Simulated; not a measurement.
Reactions of CH₅AlBrN, SMILES `[CH3][Al]([NH2])[Br]`.

Calculated with an electronic-structure code (gas phase, PBE0-D4/def2-TZVP geometries, no zero-point term in ΔE). CBS: MP2 limit from def2 TZ/QZ plus the TZ coupled-cluster correction, frozen cores. This one scheme is used for every species, atoms too. DFT in def2-TZVPP. B3LYP here is the variant with VWN-RPA as its local correlation; programs differ in this. No spin–orbit coupling; open shells (•) take unrestricted orbitals. Spin–orbit coupling would lower the free atoms: clearly for Br. Bonds to Br, Ga are less sure, by a few kJ/mol each and by 10 to 20 or more in all where they break to atoms, as the def2 sets lack core-valence functions. Scalar relativity is left out up to krypton. Each species was taken in one conformer, which may not be the lowest.

```tsv
reaction	B2PLYP (eV)	CCSD/CBS(def2) (eV)	B3LYP-D4 (eV)	PBE-D4 (eV)	CCSD(T)/CBS(def2) (eV)
`[CH3][Al]([NH2])[Br]` + CH₄ → `[CH3][Al]([CH3])[NH2]` + HBr	1.88	1.89	1.85	1.79	1.87
`[CH3][Al]([NH2])[Br]` → `[NH2][Al][Br]`• + `[CH3]`•	3.63	3.73	3.60	3.64	3.81
`[CH3][Al]([NH2])[Br]` → `[CH2]` (triplet) + `[NH2][AlH][Br]`	4.91	4.89	4.93	5.08	5.01
`[CH3][Al]([NH2])[Br]` → `[CH3][Al][NH2]`• + Br•	4.68	4.84	4.62	4.67	4.92
`[CH3][Al]([NH2])[Br]` + H₂ → `[CH3][AlH][Br]` + NH₃	0.81	0.80	0.83	0.79	0.83
`[CH3][Al]([NH2])[Br]` + `N=CO` → `C/N=C/O` + `[NH2][AlH][Br]`	0.72	0.75	0.72	0.72	0.76
`[CH3][Al]([NH2])[Br]` + `[BH2][GaH][CH3]` → `C[BH][GaH][CH3]` + `[NH2][AlH][Br]`	0.01	0.02	-0.01	-0.04	0.02
`[CH3][Al]([NH2])[Br]` + H₂O → `[CH3][Al]([OH])[Br]` + NH₃	-0.51	-0.46	-0.49	-0.47	-0.46
`[CH3][Al]([NH2])[Br]` + NH₃ → `[CH3][Al]([NH2])[NH2]` + HBr	0.89	0.92	0.88	0.91	0.91
`[CH3][Al]([NH2])[Br]` + H₂S → `[CH3][Al]([NH2])[SH]` + HBr	0.60	0.62	0.58	0.53	0.60
```

Largest T1 diagnostic: 0.014, for `N=CO`.

Wall times of runs on species here (2 to 12 atoms): PBE-D4/def2-TZVPP single point (21 runs), 0.1 to 3.8 s each; PBE0-D4/def2-TZVP vibrational analysis (20 runs), 0.15 s to 3.5 min each. They ran on 2 to 4 threads of various AMD EPYC, Arm Neoverse and Intel Xeon processors (where recorded). Some hosts were shared, so the times are rough. The program was a development build.
